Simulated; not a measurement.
The numbers below are computed, except where a source is named.
Question: Coulomb parameter of the 3d shell of the cobalt ion Co3+ in the model configuration [Ar] 3d5 4s1, as a second difference U = [E(n + 0.25) + E(n - 0.25) - 2 E(n)] / (0.25)^2 with all orbitals relaxed. "Bare": the charge of the atom changes with n. "Screened": the 4s shell takes up the change at fixed total charge, which measures U(3d,3d) + U(4s,4s) - 2 U(3d,4s). Level of theory: scalar-relativistic Kohn-Sham, LDA (Slater exchange, Perdew-Wang correlation), spin-unpolarised, spherical densities, point nucleus (a radial shooting solver on a logarithmic mesh with Libxc functionals). Estimate both.

Answer: U(bare) = 20.704 eV, U(screened by 4s) = 5.298 eV, against the Slater integral F0(3d,3d) = 28.048 eV with frozen orbitals.

Run times: 5 timed runs behind this needed 0.08 to 0.09 s of wall time each (median 0.09 s), on one thread (processor not recorded).
